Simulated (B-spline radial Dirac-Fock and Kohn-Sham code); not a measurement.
# Magnetic form factor of the 4d shell of Ra⁴³⁺

System: Ra⁴³⁺, configuration [Kr] 4d9.

Input file task.json (cfg lists n, l and occupation; rrms is the nuclear radius in fm):

```json
{"items": [{
  "Z": 88,
  "q": 43,
  "cfg": [[1, 0, 2], [2, 0, 2], [2, 1, 6], [3, 0, 2], [3, 1, 6], [3, 2, 10], [4, 0, 2], [4, 1, 6], [4, 2, 9]],
  "A": 226,
  "rrms": 5.7211,
  "do": ["scatter"],
  "s": [0.0, 0.05, 0.1, 0.15, 0.2, 0.25, 0.3, 0.35, 0.4, 0.45, 0.5, 0.6, 0.7, 0.8, 0.9, 1.0, 1.1, 1.2, 1.4, 1.6, 1.8, 2.0, 2.5, 3.0, 3.5, 4.0, 5.0, 6.0],
  "pz": [0, 0.1, 0.2, 0.3, 0.4, 0.5, 0.6, 0.8, 1.0, 1.2, 1.4, 1.6, 1.8, 2.0, 2.5, 3.0, 4.0, 5.0, 7.0, 10.0, 15.0, 20.0, 30.0, 40.0, 60.0, 100.0],
  "hv_scatter": [1000, 8047.8, 20000, 30000, 100000, 200000, 500000, 1000000]
}]}
```

Command: `python xray_run.py task.json out`

Calculated with a radial atomic solver, using relativistic Hartree-Fock (Dirac-Fock) wave functions, averaged over the configuration. ⟨j_K⟩ is the integral of the 4d radial density with the spherical Bessel function j_K(4πsr), s = sin θ/λ.

| s (Å⁻¹) | ⟨j0⟩ | ⟨j2⟩ | ⟨j4⟩ |
| --- | --- | --- | --- |
| 0 | 1.0000 | 0.0000 | 0.0000 |
| 0.05 | 0.9976 | 0.0010 | 0.0000 |
| 0.1 | 0.9904 | 0.0038 | 0.0000 |
| 0.15 | 0.9784 | 0.0086 | 0.0000 |
| 0.2 | 0.9619 | 0.0151 | 0.0001 |
| 0.25 | 0.9411 | 0.0233 | 0.0002 |
| 0.3 | 0.9161 | 0.0330 | 0.0004 |
| 0.35 | 0.8874 | 0.0440 | 0.0007 |
| 0.4 | 0.8552 | 0.0562 | 0.0012 |
| 0.45 | 0.8200 | 0.0693 | 0.0019 |
| 0.5 | 0.7821 | 0.0832 | 0.0029 |
| 0.6 | 0.7001 | 0.1121 | 0.0057 |
| 0.7 | 0.6128 | 0.1410 | 0.0098 |
| 0.8 | 0.5237 | 0.1682 | 0.0155 |
| 0.9 | 0.4361 | 0.1921 | 0.0229 |
| 1 | 0.3528 | 0.2115 | 0.0318 |
| 1.1 | 0.2761 | 0.2256 | 0.0420 |
| 1.2 | 0.2079 | 0.2338 | 0.0532 |
| 1.4 | 0.1003 | 0.2326 | 0.0769 |
| 1.6 | 0.0321 | 0.2113 | 0.0992 |

Radial moments of the shell: ⟨r²⟩ = 0.1314, ⟨r⁴⟩ = 0.02532, ⟨r⁶⟩ = 0.006451 in powers of bohr.
